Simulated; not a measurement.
**Nudged elastic band run: CH4AlF2N**

Input:

```yaml
crystal:
  periodic: [false, false, false]
  atoms:
    - { symbol: C, position_ang: [0.128751, -1.132694, 0.621172] }
    - { symbol: "N", position_ang: [-0.399749, 0.194954, 0.367573] }
    - { symbol: Al, position_ang: [0.055216, 1.288228, -0.940661] }
    - { symbol: F, position_ang: [-0.661366, 2.802691, -1.090771] }
    - { symbol: F, position_ang: [1.22098, 0.820588, -2.060353] }
    - { symbol: H, position_ang: [-0.653983, -1.910224, 0.573421] }
    - { symbol: H, position_ang: [0.616981, -1.206273, 1.608938] }
    - { symbol: H, position_ang: [0.885414, -1.383752, -0.136844] }
    - { symbol: H, position_ang: [-1.103745, 0.480183, 1.040424] }
basis:
  gaussian: { orbitals: cc-pVDZ }
hamiltonian:
  xc: pbe0
  dispersion: d4
neb:
  order_check: false
  images: 7
  f_tol: 0.05
  max_iterations: 60
  final_atoms:
    - { symbol: C, position_ang: [0.10052459, -1.15394728, 0.58562909] }
    - { symbol: "N", position_ang: [-0.53038268, 0.09605725, 0.20377401] }
    - { symbol: Al, position_ang: [0.15031334, 1.36071305, -0.82124486] }
    - { symbol: F, position_ang: [-0.72171128, 2.75715765, -1.16639707] }
    - { symbol: F, position_ang: [1.69349896, 1.17823434, -1.46692475] }
    - { symbol: H, position_ang: [0.2274995, -1.24132025, 1.67954277] }
    - { symbol: H, position_ang: [1.10190293, -1.21889405, 0.13410773] }
    - { symbol: H, position_ang: [-0.47248426, -2.03334768, 0.2413629] }
    - { symbol: H, position_ang: [-1.4606621, 0.20904798, 0.59304919] }
  initial_path:
    images:
      - { positions_ang: [[0.128751, -1.132694, 0.621172], [-0.399749, 0.194954, 0.367573], [0.055216, 1.288228, -0.940661], [-0.661366, 2.802691, -1.090771], [1.22098, 0.820588, -2.060353], [-0.653983, -1.910224, 0.573421], [0.616981, -1.206273, 1.608938], [0.885414, -1.383752, -0.136844], [-1.103745, 0.480183, 1.040424]] }
      - { positions_ang: [[0.11377902, -1.20128311, 0.57802088], [-0.45894133, 0.12828713, 0.43086096], [0.0416214, 1.26734566, -0.87276504], [-0.75213615, 2.60584518, -1.27168605], [1.36432109, 1.01043175, -1.72782154], [-0.58399051, -1.94800085, 0.72936374], [0.74934065, -1.22321037, 1.35234997], [0.62199104, -1.47622733, -0.2459315], [-1.00748622, 0.79051296, 1.01050759]] }
      - { positions_ang: [[0.09880705, -1.26987222, 0.53486976], [-0.51813365, 0.06162025, 0.49414892], [0.02802681, 1.24646331, -0.80486907], [-0.84290631, 2.40899936, -1.45260111], [1.50766218, 1.20027549, -1.39529009], [-0.51399802, -1.9857777, 0.88530647], [0.8817003, -1.24014774, 1.09576194], [0.35856809, -1.56870267, -0.355019], [-0.91122744, 1.10084291, 0.98059119]] }
      - { positions_ang: [[0.08383507, -1.33846134, 0.49171863], [-0.57732598, -0.00504662, 0.55743688], [0.01443221, 1.22558097, -0.73697311], [-0.93367646, 2.21215355, -1.63351616], [1.65100327, 1.39011924, -1.06275863], [-0.44400552, -2.02355455, 1.04124921], [1.01405994, -1.25708511, 0.83917391], [0.09514513, -1.661178, -0.46410651], [-0.81496867, 1.41117287, 0.95067478]] }
      - { positions_ang: [[0.06886309, -1.40705045, 0.44856751], [-0.63651831, -0.07171349, 0.62072483], [0.00083761, 1.20469862, -0.66907714], [-1.02444661, 2.01530773, -1.81443122], [1.79434436, 1.57996298, -0.73022718], [-0.37401303, -2.0613314, 1.19719195], [1.14641959, -1.27402248, 0.58258588], [-0.16827782, -1.75365333, -0.57319401], [-0.71870989, 1.72150282, 0.92075837]] }
      - { positions_ang: [[0.07677847, -1.34377466, 0.48283291], [-0.6099844, -0.02977081, 0.51648713], [0.03820655, 1.24370223, -0.70711907], [-0.94876278, 2.20077021, -1.65242268], [1.76913301, 1.47953082, -0.91440157], [-0.2236349, -1.85632861, 1.31777966], [1.13529043, -1.26024037, 0.47046634], [-0.24432943, -1.82357692, -0.36955478], [-0.90419794, 1.34338911, 0.83883108]] }
      - { positions_ang: [[0.08469384, -1.28049887, 0.5170983], [-0.58345049, 0.01217188, 0.41224942], [0.07557548, 1.28270583, -0.745161], [-0.87307894, 2.38623269, -1.49041414], [1.74392166, 1.37909866, -1.09857597], [-0.07325677, -1.65132582, 1.43836736], [1.12416126, -1.24645826, 0.3583468], [-0.32038104, -1.89350051, -0.16591555], [-1.089686, 0.9652754, 0.75690378]] }
      - { positions_ang: [[0.09260922, -1.21722308, 0.5513637], [-0.55691659, 0.05411456, 0.30801171], [0.11294441, 1.32170944, -0.78320293], [-0.79739511, 2.57169517, -1.32840561], [1.71871031, 1.2786665, -1.28275036], [0.07712136, -1.44632304, 1.55895507], [1.1130321, -1.23267616, 0.24622726], [-0.39643265, -1.96342409, 0.03772367], [-1.27517405, 0.58716169, 0.67497649]] }
      - { positions_ang: [[0.10052459, -1.15394728, 0.58562909], [-0.53038268, 0.09605725, 0.20377401], [0.15031334, 1.36071305, -0.82124486], [-0.72171128, 2.75715765, -1.16639707], [1.69349896, 1.17823434, -1.46692475], [0.2274995, -1.24132025, 1.67954277], [1.10190293, -1.21889405, 0.13410773], [-0.47248426, -2.03334768, 0.2413629], [-1.4606621, 0.20904798, 0.59304919]] }
```

Command:

```bash
$ dft run input.yaml --threads 2 --pin off --max-ram 3072MiB --backend cpu --events-out ev --progress --plain --runs-dir out
```

Output, in part (warnings, iteration lines, the closing report on the highest movable image, with atoms numbered from 0):

```
NEB end point (image 0): max|allowed force component| = 6.705e-3 eV/Å (the criterion of neb.relax_end_points is 1.000e-2)
NEB end point (image 8): max|allowed force component| = 1.293e-2 eV/Å (the criterion of neb.relax_end_points is 1.000e-2)
NEB iter   1: max|band force component| = 6.212e0 eV/Å  barrier→ = 5.7380 eV  barrier← = 5.7380 eV  Δτ_max = 0.2000 Å  (245 SCF iters)
NEB iter   2: max|band force component| = 4.146e0 eV/Å  barrier→ = 4.4713 eV  barrier← = 4.4712 eV  Δτ_max = 0.2000 Å  (217 SCF iters)
NEB iter   3: max|band force component| = 4.298e0 eV/Å  barrier→ = 3.7136 eV  barrier← = 3.7136 eV  Δτ_max = 0.1025 Å  (212 SCF iters)
NEB iter   4: max|band force component| = 3.461e0 eV/Å  barrier→ = 3.1664 eV  barrier← = 3.1664 eV  Δτ_max = 0.2000 Å  (210 SCF iters)
NEB iter   5: max|band force component| = 4.279e0 eV/Å  barrier→ = 2.0782 eV  barrier← = 2.0782 eV  Δτ_max = 0.2000 Å  (201 SCF iters)
NEB iter   6: max|band force component| = 2.794e0 eV/Å  barrier→ = 1.2777 eV  barrier← = 1.2777 eV  Δτ_max = 0.2000 Å  (206 SCF iters)
NEB iter   7: max|band force component| = 4.115e0 eV/Å  barrier→ = 0.9225 eV  barrier← = 0.9225 eV  Δτ_max = 0.1002 Å  (202 SCF iters)
NEB iter   8: max|band force component| = 8.659e-1 eV/Å  barrier→ = 0.6228 eV  barrier← = 0.6228 eV  Δτ_max = 0.1959 Å  (201 SCF iters)
NEB iter   9: max|band force component| = 7.563e-1 eV/Å  barrier→ = 0.5441 eV  barrier← = 0.5441 eV  Δτ_max = 0.1990 Å  (197 SCF iters)
NEB iter  10: max|band force component| = 6.700e-1 eV/Å  barrier→ = 0.4456 eV  barrier← = 0.4456 eV  Δτ_max = 0.1895 Å  (201 SCF iters)
NEB iter  11: max|band force component| = 6.905e-1 eV/Å  barrier→ = 0.3450 eV  barrier← = 0.3450 eV  Δτ_max = 0.1983 Å  (201 SCF iters)
NEB iter  12: max|band force component| = 1.355e0 eV/Å  barrier→ = 0.3048 eV  barrier← = 0.3048 eV  Δτ_max = 0.1984 Å  (197 SCF iters)
NEB iter  13: max|band force component| = 1.590e0 eV/Å  barrier→ = 0.2716 eV  barrier← = 0.2716 eV  Δτ_max = 0.1993 Å  (201 SCF iters)
NEB iter  14: max|band force component| = 1.247e0 eV/Å  barrier→ = 0.1476 eV  barrier← = 0.1475 eV  Δτ_max = 0.2000 Å  (200 SCF iters)
NEB iter  15: max|band force component| = 1.602e0 eV/Å  barrier→ = 0.1914 eV  barrier← = 0.1914 eV  Δτ_max = 0.1529 Å  (199 SCF iters)
NEB iter  16: max|band force component| = 2.207e0 eV/Å  barrier→ = 0.2325 eV  barrier← = 0.2325 eV  Δτ_max = 0.1975 Å  (194 SCF iters)
NEB iter  17: max|band force component| = 1.231e0 eV/Å  barrier→ = 0.1468 eV  barrier← = 0.1468 eV  Δτ_max = 0.1896 Å  (200 SCF iters)
NEB iter  18: max|band force component| = 1.082e0 eV/Å  barrier→ = 0.1419 eV  barrier← = 0.1419 eV  Δτ_max = 0.1333 Å  (203 SCF iters)
NEB iter  19: max|band force component| = 1.065e0 eV/Å  barrier→ = 0.1397 eV  barrier← = 0.1397 eV  Δτ_max = 0.1949 Å  (198 SCF iters)
NEB iter  20: max|band force component| = 6.211e-1 eV/Å  barrier→ = 0.1275 eV  barrier← = 0.1275 eV  Δτ_max = 0.2000 Å  (199 SCF iters)
NEB iter  21: max|band force component| = 2.418e0 eV/Å  barrier→ = 0.5145 eV  barrier← = 0.5145 eV  Δτ_max = 0.1015 Å  (204 SCF iters)
NEB iter  22: max|band force component| = 1.142e0 eV/Å  barrier→ = 0.2274 eV  barrier← = 0.2274 eV  Δτ_max = 0.1366 Å  (200 SCF iters)
NEB iter  23: max|band force component| = 6.537e-1 eV/Å  barrier→ = 0.0835 eV  barrier← = 0.0835 eV  Δτ_max = 0.0402 Å  (201 SCF iters)
NEB iter  24: max|band force component| = 1.776e-1 eV/Å  barrier→ = 0.0827 eV  barrier← = 0.0827 eV  CI = image 4  Δτ_max = 0.1978 Å  (185 SCF iters)
NEB iter  25: max|band force component| = 5.968e-1 eV/Å  barrier→ = 0.1561 eV  barrier← = 0.1561 eV  CI = image 5  Δτ_max = 0.0998 Å  (177 SCF iters)
NEB iter  26: max|band force component| = 2.328e-1 eV/Å  barrier→ = 0.0911 eV  barrier← = 0.0911 eV  CI = image 5  Δτ_max = 0.0754 Å  (203 SCF iters)
NEB iter  27: max|band force component| = 2.891e-1 eV/Å  barrier→ = 0.0832 eV  barrier← = 0.0832 eV  CI = image 4  Δτ_max = 0.1009 Å  (191 SCF iters)
NEB iter  28: max|band force component| = 9.002e-2 eV/Å  barrier→ = 0.0814 eV  barrier← = 0.0814 eV  CI = image 4  Δτ_max = 0.0323 Å  (201 SCF iters)
NEB iter  29: max|band force component| = 7.831e-2 eV/Å  barrier→ = 0.0821 eV  barrier← = 0.0821 eV  CI = image 4  Δτ_max = 0.0246 Å  (191 SCF iters)
NEB iter  30: max|band force component| = 9.845e-2 eV/Å  barrier→ = 0.0822 eV  barrier← = 0.0822 eV  CI = image 4  Δτ_max = 0.0123 Å  (183 SCF iters)
NEB iter  31: max|band force component| = 4.166e-2 eV/Å  barrier→ = 0.0821 eV  barrier← = 0.0821 eV  CI = image 4  Δτ_max = 0.0000 Å  (352 SCF iters)
Total energy: -14616.33039522 eV, -537.1402347199 hartree
Atom 0 at     0.128215    -1.163698     0.583864 Å, force    -0.005887    -0.003960     0.002236 eV/Å
Atom 1 at    -0.485603     0.111298     0.238105 Å, force     0.008097    -0.001190    -0.007232 eV/Å
Atom 2 at     0.120284     1.364646    -0.849716 Å, force     0.003419     0.000730     0.001971 eV/Å
Atom 3 at    -0.760937     2.776140    -1.098029 Å, force    -0.004476    -0.001330     0.000257 eV/Å
Atom 4 at     1.585926     1.169301    -1.651572 Å, force    -0.001637     0.000316     0.000955 eV/Å
Atom 5 at    -0.508162    -1.715099     1.291147 Å, force    -0.000270     0.000076    -0.000521 eV/Å
Atom 6 at     1.112544    -1.038996     1.065736 Å, force     0.001851     0.000383     0.000271 eV/Å
Atom 7 at     0.271204    -1.813848    -0.295776 Å, force    -0.000604     0.001434     0.000958 eV/Å
Atom 8 at    -1.374972     0.263957     0.699140 Å, force    -0.000494     0.003539     0.001106 eV/Å
Dipole moment:    -0.222745    -0.419598     0.374548 e Å
```

It converged. A vibrational analysis at the climbing image gives one clearly imaginary mode, 204i cm⁻¹: a first-order saddle point.

Final band:

| image | path coordinate (Å) | energy (kcal/mol) |
| --- | --- | --- |
| 0 | 0.00 | 0.0 |
| 1 | 0.40 | 0.3 |
| 2 | 0.80 | 0.9 |
| 3 | 1.20 | 1.6 |
| 4 | 1.60 | 1.9 |
| 5 | 2.00 | 1.6 |
| 6 | 2.40 | 0.9 |
| 7 | 2.80 | 0.3 |
| 8 | 3.20 | 0.0 |

The run took 13 min on 2 threads of Arm Neoverse N1, on a shared host, peak memory 0.22 GiB.
